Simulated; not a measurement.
Program: an electronic-structure code.

Input:

```yaml
crystal:
  periodic: [false, false, false]
  atoms:
    - { symbol: Al, position_ang: [-0.1165, 0.38864, 0.13039] }
    - { symbol: "N", position_ang: [0.029313, 0.132155, 2.125759] }
    - { symbol: H, position_ang: [-0.702054, -0.513249, 2.4566] }
    - { symbol: H, position_ang: [0.952911, -0.277574, 2.329682] }
    - { symbol: O, position_ang: [1.476606, -0.230516, -0.189552] }
    - { symbol: H, position_ang: [1.828711, -0.27984, -1.09089] }
    - { symbol: O, position_ang: [-1.521013, -0.586342, -0.181223] }
    - { symbol: H, position_ang: [-2.177073, -0.315295, -0.840936] }
    - { symbol: Br, position_ang: [-0.428447, 2.682074, -0.082533] }
    - { symbol: H, position_ang: [-0.060054, 1.020046, 2.639004] }
basis:
  gaussian: { orbitals: def2-SVP }
hamiltonian:
  xc: pbe
neb:
  order_check: false
  images: 5
  f_tol: 0.5
  max_iterations: 8
  final_atoms:
    - { symbol: Al, position_ang: [-0.12939535, 0.39168435, 0.13508265] }
    - { symbol: "N", position_ang: [0.01181625, 0.13007564, 2.12781338] }
    - { symbol: H, position_ang: [-0.79025612, -0.43530599, 2.44228778] }
    - { symbol: H, position_ang: [0.88286921, -0.3739888, 2.3475979] }
    - { symbol: O, position_ang: [1.3955461, -0.31764978, -0.30654094] }
    - { symbol: H, position_ang: [1.87204016, -0.03405562, -1.10101811] }
    - { symbol: O, position_ang: [-1.61110288, -0.5050851, -0.02307174] }
    - { symbol: H, position_ang: [-2.08397219, -0.55791122, -0.86693013] }
    - { symbol: Br, position_ang: [-0.27467984, 2.69935592, -0.0988943] }
    - { symbol: H, position_ang: [0.00953467, 1.0229796, 2.63997452] }
  initial_path: idpp
  optimiser: cg
```

Run as:

```bash
$ dft run input.yaml --threads 4 --pin off --max-ram 5120MiB --backend cpu --events-out ev --progress --plain --runs-dir out
```

What does the program answer?

The input was rejected before any iteration.

```
Error: YAML parse error: error: line 35 column 14: unknown variant `cg`, expected one of quadratic_models, fire, lbfgs
  --> <input>:35:14
   |
33 |     - { symbol: H, position_ang: [0.00953467, 1.0229796, 2.63997452] }
34 |   initial_path: idpp
35 |   optimiser: cg
   |              ^ unknown variant `cg`, expected one of quadratic_models, fire, lbfgs
```

The PBE/def2-SVP path search behind this (10 atoms in its input) lasted 0.02 s of wall time on 4 threads of Arm Neoverse V1. The host was shared, so the time is rough. The program was a development build.
